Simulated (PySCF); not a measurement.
MP2, SCS-MP2 and SOS-MP2 from spin components

System: cyanoethylene (C3H3N), singlet, geometry from GFN2-xTB. Level: PySCF with MP2/def2-SVP. Sums are taken with unrounded values, so a last digit can differ.

The PySCF input:
```python
from pyscf import gto, scf, mp

mol = gto.M(
    atom='''
C    -0.18079014   -1.61580414    0.00036893
C     0.56661727   -0.51823197   -0.00249564
C     0.00984574    0.77832356    0.00014554
H    -1.25731398   -1.56538366    0.00488629
H     0.26122400   -2.59764951   -0.00171648
H     1.64864793   -0.55402136   -0.00703253
N    -0.43237074    1.83590426    0.00224997
''',
    basis='def2-svp',
    verbose=4,
)

mf = scf.RHF(mol)
mf.kernel()

pt = mp.MP2(mf)
pt.kernel()
print('E(MP2) = %.10f' % pt.e_tot)
```

It gave an SCF energy of -169.636457 Eh, a same-spin correlation energy of -0.138594 Eh and an opposite-spin one of -0.411011 Eh.

Question: Work out the MP2, SCS-MP2 (6/5 and 1/3) and SOS-MP2 (1.3 and 0) correlation and total energies.

Answer: MP2: -0.411011 + (-0.138594) = -0.549604 Eh, total -170.186061 Eh, as the program printed. SCS-MP2: 1.2 × (-0.411011) + (-0.138594)/3 = -0.539411 Eh, total -170.175868 Eh. SOS-MP2: 1.3 × (-0.411011) = -0.534314 Eh, total -170.170771 Eh. Opposite spins carry 75 % of the MP2 correlation; same-spin pairs are already kept apart by exchange.
